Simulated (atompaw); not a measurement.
Pseudopotential generation for beryllium (Be): PAW (atompaw), PBEsol, scalar-relativistic.

atompaw 4.2.0.5 input, output lines left out:

```
Be 4
GGA-PBESOL scalarrelativistic loggrid 1500 logderivrange -12 5 426
2 2 0 0 0 0
2 0 0
2 1 0
0 0 0
v
v
v
2
3.00 2.20 1.30 2.90
n
y
1.95
n
y
0.35
y
3.1
n
custom rrkj gramschmidtortho besselshape
3 -0.5 ultrasoft
0.50
0.75
3.00
3.00
3.00
3.00
```

All-electron outer shells of the reference configuration (PBEsol, scalar-relativistic, ld1.x):

```json
{"shell": "1s", "level (eV)": "-131.39", "outermost node (bohr)": "–", "outermost maximum (bohr)": "0.27"}
{"shell": "2s", "level (eV)": "-20.69", "outermost node (bohr)": "0.58", "outermost maximum (bohr)": "1.69"}
{"shell": "2p", "level (eV)": "-17.12", "outermost node (bohr)": "–", "outermost maximum (bohr)": "1.51"}
```

Does the generator finish with these settings?

Yes, a potential is produced.

Estimate the cutoffs (Ry, on a coarse ladder) from which the occupation-weighted sum of valence levels, in a spherical-Bessel basis at the reference potential, stays within 10 and 1 mRy of its value at 400 Ry.

200 Ry and 260 Ry.

What does a ghost test show?

No extra level below or beside the all-electron valence levels (s, p, d, f tested).

Is the overlap operator S = 1 + Σ q|β⟩⟨β| positive definite (Bessel basis up to 400 Ry)?

Yes: its lowest eigenvalue is 0.38 (s channel).

Timing: the atompaw run behind this took 0.49 s of wall time on one thread (processor not recorded).
